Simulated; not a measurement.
Results of a calculation; reference values are marked as such.
Spin polarisation of the 6p4 shell in neutral polonium. Start: [Hg] 6p(up 2, down 2); electrons of 6p are moved from spin down to spin up, other shells keep equal spins. Code: a radial shooting solver on a logarithmic mesh with Libxc functionals. Model: scalar-relativistic Kohn-Sham, PBE, spin-polarised, spherical densities, point nucleus.

| moment (Bohr magnetons) | E - E(0) (eV) | e(6p up) (eV) | e(6p down) (eV) | 6s down minus up (eV) | 5d down minus up (eV) |
|---|---|---|---|---|---|
| 0 | 0.000 | -5.622 | -5.622 | 0.000 | 0.000 |
| 0.5 | -0.037 | -5.763 | -5.468 | 0.259 | 0.051 |
| 1 | -0.148 | -5.890 | -5.299 | 0.518 | 0.103 |
| 1.5 | -0.332 | -6.005 | -5.116 | 0.779 | 0.155 |
| 2 | -0.592 | -6.107 | -4.919 | 1.042 | 0.208 |

At moment 2 the spin-polarisation energy is -0.592 eV and the 6p exchange splitting 1.188 eV, that is 0.594 eV per Bohr magneton; E = -I m^2/4 would give I = 0.592 eV.

Cost: 5 timed runs behind this took 0.35 to 0.36 s of wall time each (median 0.35 s), on one thread (processor not recorded).
